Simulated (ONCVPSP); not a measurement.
chlorine: ONCV pseudisation with PBE, scalar-relativistic reference atom.

ONCVPSP 4.0.1 was run on this input:

```
# ATOM AND REFERENCE CONFIGURATION
# atsym  z   nc   nv     iexc    psfile
  Cl 17.00    3    2        4      upf
#
#   n    l    f
    1    0    2.00
    2    0    2.00
    2    1    6.00
    3    0    2.00
    3    1    5.00
#
# PSEUDOPOTENTIAL AND OPTIMIZATION
# lmax
    2
#
#   l,   rc,      ep,       ncon, nbas, qcut
    0    1.05    0.00    4    7    6.10
    1    1.10    0.00    5    8    9.00
    2    0.95    0.13    4    9   10.00
#
# LOCAL POTENTIAL
# lloc, lpopt,  rc(5),   dvloc0
    4    1    0.90    0.00
#
# VANDERBILT-KLEINMAN-BYLANDER PROJECTORs
# l, nproj, debl
    0    2    1.70
    1    3    2.50
    2    2    0.90
#
# MODEL CORE CHARGE
# icmod, fcfact, rcfact
    0    0.00    0.00
#
# LOG DERIVATIVE ANALYSIS
# epsh1, epsh2, depsh
   -2.00    5.00    0.02
#
# OUTPUT GRID
# rlmax, drl
    6.00    0.01
#
# TEST CONFIGURATIONS
# ncnf
    4
# nvcnf
#   n    l    f
    2
    3    0    2.00
    3    1    4.00
#
    2
    3    0    2.00
    3    1    3.00
#
    2
    3    0    2.00
    3    1    2.00
#
    2
    3    0    1.00
    3    1    5.00
#
```

Command:

```bash
oncvpsp.x < Cl.dat > Cl.out
```

The program printed (shortened: citation, most of the input echo, consistency checks and plot data are left out):

```
ONCVPSP  (Optimized Norm-Conservinng Vanderbilt PSeudopotential)
scalar-relativistic version 4.0.1

#   n    l    f        energy (Ha)
    1    0    2.00    -1.0110868E+02
    2    0    2.00    -9.2864454E+00
    2    1    6.00    -7.0422518E+00
    3    0    2.00    -7.6041725E-01
    3    1    5.00    -3.1586689E-01

Reference configufation results
  iterations    23
  all-electron total energy (Ha)   -4.61433302D+02

Begin loop to  construct optimized pseudo wave functions
and semi-local pseudopoentials for all angular momenta

   Wellstate for l =  0  n =  4
     eigenvalue =   0.9396
     asymptotic potential =   1.4396
     half-point radius =  2.8355

Calculating optimized projector #   1

 for l=   0

    Fraction of norm inside rc  0.194371
    Optimizing pswf for qcut=   6.08 a_B^-1,  ecut=  18.49 Ha
    Residual kinetic energy error=  3.82D-03 Ha

    Energy error per electron        Cutoff
         Ha          eV             Ha
         0.01000     0.27211       11.09
         0.00100     0.02721       88.58
         0.00010     0.00272      113.96
         0.00001     0.00027      165.96

Calculating optimized projector #   2

 for l=   0

    Fraction of norm inside rc  0.083553
    Optimizing pswf for qcut=   6.08 a_B^-1,  ecut=  18.49 Ha
    Residual kinetic energy error=  2.34D-03 Ha

    Energy error per electron        Cutoff
         Ha          eV             Ha
         0.01000     0.27211       13.59
         0.00100     0.02721       24.26
         0.00010     0.00272      145.43
         0.00001     0.00027      173.90

   Wellstate for l =  1  n =  5
     eigenvalue =   2.1841
     asymptotic potential =   2.6841
     half-point radius =  3.6025

   Wellstate for l =  1  n =  5
     eigenvalue =   4.6841
     asymptotic potential =   5.1841
     half-point radius =  2.4546

Calculating optimized projector #   1

 for l=   1

    Fraction of norm inside rc  0.155936
    Optimizing pswf for qcut=   9.02 a_B^-1,  ecut=  40.66 Ha
    Residual kinetic energy error=  3.36D-03 Ha

    Energy error per electron        Cutoff
         Ha          eV             Ha
         0.01000     0.27211       30.16
         0.00100     0.02721      113.89
         0.00010     0.00272      154.93
         0.00001     0.00027      174.52

Calculating optimized projector #   2

 for l=   1

    Fraction of norm inside rc  0.069692
    Optimizing pswf for qcut=   9.02 a_B^-1,  ecut=  40.66 Ha
    Residual kinetic energy error=  6.20D-03 Ha

    Energy error per electron        Cutoff
         Ha          eV             Ha
         0.01000     0.27211       30.69
         0.00100     0.02721      155.92
         0.00010     0.00272      206.30
         0.00001     0.00027      229.71

Calculating optimized projector #   3

 for l=   1

    Fraction of norm inside rc  0.086391
    Optimizing pswf for qcut=   9.02 a_B^-1,  ecut=  40.66 Ha
    Residual kinetic energy error=  3.88D-02 Ha

    Energy error per electron        Cutoff
         Ha          eV             Ha
         0.01000     0.27211       54.47
         0.00100     0.02721      240.01
         0.00010     0.00272      279.31
         0.00001     0.00027      304.32

   Wellstate for l =  2  n =  3
     eigenvalue =   0.1300
     asymptotic potential =   0.6300
     half-point radius = 12.5676

   Wellstate for l =  2  n =  4
     eigenvalue =   1.0300
     asymptotic potential =   1.5300
     half-point radius =  4.2018

Calculating optimized projector #   1

 for l=   2

    Fraction of norm inside rc  0.007211
    Optimizing pswf for qcut=   9.99 a_B^-1,  ecut=  49.88 Ha
    Residual kinetic energy error=  3.50D-05 Ha

    Energy error per electron        Cutoff
         Ha          eV             Ha
         0.01000     0.27211       11.06
         0.00100     0.02721       28.24
         0.00010     0.00272       43.14
         0.00001     0.00027       95.51

Calculating optimized projector #   2

 for l=   2

    Fraction of norm inside rc  0.066517
    Optimizing pswf for qcut=   9.99 a_B^-1,  ecut=  49.88 Ha
    Residual kinetic energy error=  4.26D-04 Ha

    Energy error per electron        Cutoff
         Ha          eV             Ha
         0.01000     0.27211       30.05
         0.00100     0.02721       45.01
         0.00010     0.00272       78.81
         0.00001     0.00027      354.67

Construct Vanderbilt / Kleinmman-Bylander projectors

B matrix Hermiticity error, ll=   0
   1   2    1.0829E-04

  Orthonormal projector coefficients -2.4580E+01  6.2862E+00

B matrix Hermiticity error, ll=   1
   1   2   -1.1661E-04
   1   3   -3.0375E-04
   2   3   -1.2063E-04

  Orthonormal projector coefficients -1.5673E+02 -2.7840E+01  3.8315E+00

B matrix Hermiticity error, ll=   2
   1   2    5.7024E-06

  Orthonormal projector coefficients -5.1620E+01 -4.0376E+00

Pseudoatom total energy  -14.926650

Diagnostic tests using Vanderbilt-Kleinman-Bylander pseudopotentials
  1 or more projectors used as specified by nproj input data

   l    rcore       rmatch      e in        delta e   norm test  slope test

   0   1.0538560   1.0858534  -0.7604173   0.0000017   1.0000632   1.0000437
run_diag: lschvkbbe ERROR   2   1   0  60  9.39582740E-01  9.21884187E-01
   0   1.0538560   1.0858534   0.9395827  -0.0176986   0.9981706   1.0245493

   1   1.1055163   1.1390821  -0.3158669   0.0000104   1.0000486   1.0000374
run_diag: lschvkbbe ERROR   2   2   1  60  2.18413310E+00  2.01766017E+00
   1   1.1055163   1.1390821   2.1841331  -0.1664729   0.9682204   1.1112736
run_diag: lschvkbbe ERROR   3   2   1  60  4.68413311E+00  4.16571980E+00
   1   1.1055163   1.1390821   4.6841331  -0.5184133   0.1447832   0.2114258

   2   0.9519532   0.9808566   0.1300000   0.0000578   1.0001259   1.0001259
   2   0.9519532   0.9808566   1.0300000   0.0000704   1.0001524   1.0001524

 Testing for bound ghosts
   n   l    E NL Schr. Eq   E Basis Diag.   E Cutoff

       0                       -8.148576    167.08  WARNING - GHOST(-)
   1   0       -0.760416       -0.715755    167.08

       1                       -7.267027    321.14  WARNING - GHOST(-)
   2   1       -0.315857       -0.237951    321.14

 Testing for highly-localized positive-energy ghosts
       l    <radius>/rc     E Basis Diag.   E Cutoff

Test configuration 0

   n   l     f        eae           eps        diff
   1   0  2.0000 -101.10868280
   2   0  2.0000   -9.28644538
   2   1  6.0000   -7.04225176
   3   0  2.0000   -0.76041725   -0.76041559    1.66D-06
   3   1  5.0000   -0.31586689   -0.31585654    1.04D-05

    Total energies and differences
      AE_ref= -4.61433302D+02  AE_tst= -4.61433302D+02  dif=  0.00D+00
      PS_ref= -1.49266496D+01  PS_tst= -1.49266496D+01  dif= -2.84D-14
      PSP excitation error=  2.84D-14

Test configuration 1

   n   l     f        eae           eps        diff
   1   0  2.0000 -101.58997250
   2   0  2.0000   -9.75782389
   2   1  6.0000   -7.51474620
   3   0  2.0000   -1.17943899   -1.17941466    2.43D-05
   3   1  4.0000   -0.71388463   -0.71379008    9.46D-05

    Total energies and differences
      AE_ref= -4.61433302D+02  AE_tst= -4.60923400D+02  dif=  5.10D-01
      PS_ref= -1.49266496D+01  PS_tst= -1.44167406D+01  dif=  5.10D-01
      PSP excitation error= -6.14D-06

Test configuration 2

   n   l     f        eae           eps        diff
   1   0  2.0000 -102.16287788
   2   0  2.0000  -10.31132582
   2   1  6.0000   -8.07035097
   3   0  2.0000   -1.65066312   -1.65033713    3.26D-04
   3   1  3.0000   -1.16439521   -1.16389036    5.05D-04

    Total energies and differences
      AE_ref= -4.61433302D+02  AE_tst= -4.59988241D+02  dif=  1.45D+00
      PS_ref= -1.49266496D+01  PS_tst= -1.34817686D+01  dif=  1.44D+00
      PSP excitation error=  1.81D-04

Test configuration 3

   n   l     f        eae           eps        diff
   1   0  2.0000 -102.81896836
   2   0  2.0000  -10.93703232
   2   1  6.0000   -8.69929363
   3   0  2.0000   -2.16371979   -2.16244288    1.28D-03
   3   1  2.0000   -1.65791535   -1.65626334    1.65D-03

    Total energies and differences
      AE_ref= -4.61433302D+02  AE_tst= -4.58580469D+02  dif=  2.85D+00
      PS_ref= -1.49266496D+01  PS_tst= -1.20748914D+01  dif=  2.85D+00
      PSP excitation error=  1.07D-03

Test configuration 4

   n   l     f        eae           eps        diff
   1   0  2.0000 -101.63839345
   2   0  2.0000   -9.80616435
   2   1  6.0000   -7.56236577
   3   0  1.0000   -1.20296095   -1.20289833    6.26D-05
   3   1  5.0000   -0.73443182   -0.73440501    2.68D-05

    Total energies and differences
      AE_ref= -4.61433302D+02  AE_tst= -4.60456348D+02  dif=  9.77D-01
      PS_ref= -1.49266496D+01  PS_tst= -1.39496625D+01  dif=  9.77D-01
      PSP excitation error= -3.24D-05
```

Note: ghosts flagged at negative energy: s at -221.7 eV, p at -197.7 eV; no localised positive-energy state flagged. A true bound ghost makes a file unfit for plane-wave use.

The run took about 3.3 s on one core of a shared server CPU.
